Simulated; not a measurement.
Species: Cf5+. Configuration: [Rn] 5f6 6d1 (not the ground configuration).

All-electron calculation, scalar-relativistic Kohn-Sham, PBE, spin-polarised, spherical densities, finite nucleus; open shells are filled with parallel spins first (spin-orbit coupling, left out, can overturn this in heavy ions); Fermi nuclear charge, rms radius 5.84 fm (estimated from 0.836 A^(1/3) + 0.57 fm). Program: a radial shooting solver on a logarithmic mesh with Libxc functionals.

Energy parts (hartree):
total: -32907.2071
kinetic: 39779.6891
electron-nucleus: -84051.1290
Hartree: 11891.4535
exchange-correlation: -527.2207

Orbitals (lengths in bohr, moments of r in powers of bohr; r(90%) holds 90 % of the orbital's charge):
orbital,occ.,eigenvalue (hartree),<1/r>,r(90%),<r>
1s down,1,-4981.690,138.0,0.0231,0.01240
1s up,1,-4981.689,138.0,0.0231,0.01240
2s up,1,-956.9988,32.58,0.0815,0.05199
2s down,1,-956.9964,32.58,0.0815,0.05199
2p up,3,-776.9353,26.21,0.0809,0.04936
2p down,3,-776.9331,26.21,0.0809,0.04936
3s up,1,-248.5203,11.93,0.198,0.1343
3s down,1,-248.4851,11.94,0.198,0.1343
3p up,3,-199.2538,10.16,0.210,0.1401
3p down,3,-199.2165,10.17,0.210,0.1400
3d up,5,-160.5160,9.354,0.198,0.1278
3d down,5,-160.4861,9.355,0.198,0.1278
4s up,1,-67.59606,5.230,0.413,0.2889
4s down,1,-67.57331,5.229,0.413,0.2889
4p up,3,-51.53480,4.521,0.453,0.3139
4p down,3,-51.51594,4.521,0.453,0.3139
4d up,5,-36.78776,4.081,0.479,0.3246
4d down,5,-36.76642,4.081,0.479,0.3246
4f up,7,-21.69654,3.743,0.485,0.3155
4f down,7,-21.66251,3.743,0.485,0.3154
5s up,1,-17.51320,2.409,0.829,0.5890
5s down,1,-17.40312,2.417,0.827,0.5875
5p up,3,-12.39049,2.060,0.943,0.6648
5p down,3,-12.25104,2.068,0.940,0.6630
5d up,5,-7.36476,1.740,1.10,0.7641
5d down,5,-7.20371,1.746,1.10,0.7624
6s up,1,-4.47830,1.079,1.74,1.237
6s down,1,-4.33398,1.069,1.75,1.245
6p up,3,-3.11532,0.8789,2.10,1.481
6p down,3,-3.00030,0.8668,2.12,1.497
5f up,6,-2.69107,1.276,1.56,1.017
5f down,0,-2.52745,1.270,1.58,1.026
6d up,1,-1.83979,0.6548,2.80,1.945
6d down,0,-1.76167,0.6407,2.85,1.980

The highest occupied level is 6d up at -50.063 eV. The configuration is held as typed, so some empty levels lie below it. Summed over all electrons, <r^2> = 44.17 bohr^2, which gives a Langevin (diamagnetic) susceptibility term of -35 x 10^-6 cm^3/mol. The electron density at the nucleus is 1.149e+07 e/bohr^3 (large components only). The density falls to 0.001 e/bohr^3 at r = 3.27 bohr. Spin moment in Bohr magnetons: 7.

Time and hardware: the calculation behind this took 0.45 s (wall time) on one thread (processor not recorded).
